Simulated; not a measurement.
## Telling isomers of GeH8NSi+ apart by their spectra

These gas-phase data were calculated for one isomer of GeH8NSi+ at PBE0-D3(BJ)/def2-SVP (harmonic, unscaled wavenumbers; equilibrium rotational constants with average atomic masses):

| Property | Result |
| --- | --- |
| rotational constants | 16.94, 1.911, 1.813 GHz |
| all wavenumbers above 1500 cm⁻¹ | 3524, 3460, 2325, 2324, 2291, 2253, 2252, 2224, 1569 |

Candidates:

(1) `[NH3+][GeH2][SiH3]`, a singlet
(2) `[NH3+][SiH2][GeH3]`, a singlet
(3) `[SiH3][NH2+][GeH3]`, a singlet

Task: Which structure fits?

Result: Candidate (3). 2 modes lie between 3250 and 3800 cm⁻¹, one for each N–H bond, while (1) has 3, (2) has 3.

The same quantities for all candidates:

```
     rotational constants (GHz)                                 wavenumbers above 1500 cm⁻¹  E above the lowest, PBE0-D3(BJ)/def2-SVP (kcal/mol)
(1)          8.401, 2.826, 2.26  3565, 3560, 3454, 2290, 2278, 2254, 2211, 2194, 1621, 1618                                                  1.1
(2)         11.58, 2.102, 1.881  3542, 3536, 3437, 2296, 2274, 2214, 2198, 2185, 1618, 1615                                                  0.0
(3)         16.94, 1.911, 1.813        3524, 3460, 2325, 2324, 2291, 2253, 2252, 2224, 1569                                                  2.6
```

Programs: an electronic-structure code.

Timing: 6 timed runs behind this (inputs of 11 atoms) took 78 s to 8.9 min of wall time each (median 4.5 min), on 2 threads of Intel Xeon at 2.5 GHz (Skylake/Cascade Lake). Launch command: `dft run input.yaml --threads 2 --pin off --max-ram 4350MiB --events-out events.jsonl --progress --plain --runs-dir runs`. The hosts were shared, and the program was a development build.
